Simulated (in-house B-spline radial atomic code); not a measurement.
The outermost shell (largest non-relativistic mean radius) with and without relativity; Dirac values are averaged over j. Computed with a B-spline radial code for spherical atoms: non-relativistic Hartree-Fock and Dirac-Hartree-Fock, averages of the configuration (point nuclei without relativity, finite nuclei with it).

| ion | configuration | outermost shell | radius non-relativistic (bohr) | radius Dirac (bohr) | radius change (%) | level non-relativistic (eV) | level Dirac (eV) | spin-orbit splitting (eV) |
| --- | --- | --- | --- | --- | --- | --- | --- | --- |
| Mg6+ | [He] 2s2 2p2 | 2s | 0.60964 | 0.6082 | -0.23562 | -247.198 | -247.74 | - |
| Ni6+ | [Ar] 3d4 | 3d | 0.75257 | 0.75452 | 0.25928 | -133.051 | -132.46 | 0.34094 |
| Te6+ | [Kr] 4d10 | ? | ? | ? | ? | ? | ? | ? |
| Ir6+ | [Xe] 4f14 5d3 | ? | ? | ? | ? | ? | ? | ? |
| Es6+ | [Rn] 5f7 | 6p | 1.5298 | 1.4405 | -5.8336 | -99.931 | -106.47 | 19.392 |
| Sg6+ | [Rn] 5f14 | 6p | 1.4118 | 1.3022 | -7.7593 | -108.276 | -118.87 | 29.3 |

Question: Fill in the row of Te6+.

Answer: outermost shell: 4d; radius non-relativistic (bohr): 0.93932; radius Dirac (bohr): 0.94367; radius change (%): 0.46258; level non-relativistic (eV): -126.346; level Dirac (eV): -125.07; spin-orbit splitting (eV): 1.6093.

Question: Fill in the row of Ir6+.

Answer: outermost shell: 5d; radius non-relativistic (bohr): 1.3709; radius Dirac (bohr): 1.3835; radius change (%): 0.91809; level non-relativistic (eV): -89.387; level Dirac (eV): -87.616; spin-orbit splitting (eV): 1.7292.

Cost: 12 timed runs behind this took 0.03 to 1.9 s of wall time each (median 0.36 s), on one thread (processor not recorded).
